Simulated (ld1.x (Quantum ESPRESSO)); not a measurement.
How hard is this Pr (Z = 59) TM semilocal potential?

ld1.x (Quantum ESPRESSO) 7.5 input, shortened:

```
&input
   title='Pr', zed=59., rel=1, dft='PZ', iswitch=3,
   config='[Xe] 4f3 5d0.5 6s1.5 6p0'
 /
 &inputp
   pseudotype=1, tm=.true., lloc=3,
   nlcc=.true., new_core_ps=.true., rcore=0.60
 /
4
5S  1  0   2.00   0.00  2.05  2.05  0.0
5P  2  1   6.00   0.00  1.65  1.65  0.0
4D  3  2  10.00   0.00  1.10  1.10  0.0
4F  4  3   3.00   0.00  1.65  1.65  0.0
 &test
   configts(1)='4d10 4f3 5s2 5p6 5d0.5 6s1.5 6p0'
 /
```

Occupied shells without a wave of their own: 5d, 6s. They enter only through the test configuration that unscreens the potential, and ld1.x also counts them in the model core charge.

The pseudo-atom Hamiltonian at the reference potential is diagonalised in spherical Bessel functions j_l(qr) that vanish at 20 bohr, with q² up to the cutoff. All-electron valence levels (Ry): 5s -2.8281, 6s -0.2480, 5p -1.5375, 6p -0.0866, 4d -8.0708, 5d -0.1313, 4f -0.0613.

Question: How do the lowest levels (Ry) of each channel move with the cutoff, and are there ghosts?

Answer:

```
cutoff (Ry)     s #1     s #2     p #1     p #2     d #1     d #2     f #1  Σ f·Δε (mRy)
          8  -2.6944  -0.2552  -1.4622  -0.0815  -0.5307   0.0268   0.0745       76628.7
         18  -2.8188  -0.2669  -1.5026  -0.0840  -2.0840   0.0066   0.0745       60577.0
         35  -2.8261  -0.2678  -1.5354  -0.0864  -4.4741  -0.0211   0.0745       36449.9
         55  -2.8278  -0.2681  -1.5370  -0.0865  -6.5583  -0.0654   0.0744       15572.4
         90  -2.8281  -0.2681  -1.5375  -0.0865  -7.8342  -0.1146   0.0369        2671.7
        140  -2.8281  -0.2681  -1.5375  -0.0865  -8.0658  -0.1286  -0.0606          56.3
        230  -2.8281  -0.2681  -1.5375  -0.0865  -8.0709  -0.1292  -0.0614           3.0
        400  -2.8281  -0.2681  -1.5375  -0.0865  -8.0712  -0.1292  -0.0614           0.0
```

Result: no extra level below or beside the all-electron valence levels (s, p, d, f tested); the semilocal form is local in each channel, so this says nothing of the separable form that plane-wave codes build from it; 10 mRy is reached at 180 Ry and 1 mRy at 300 Ry.

The potential misses its own reference levels by up to 0.3 eV. ld1.x takes every shell without a wave as core, so the model core holds the 5d, 6s electrons as well and exchange and correlation see them twice. This cancels in the reference configuration, but the file is broken for other ones, and its errors say nothing about a proper core correction. 1 of 9 tests not solved or not reliable.

Time and hardware: the run behind this needed 3.4 s of wall time on one thread (processor not recorded).
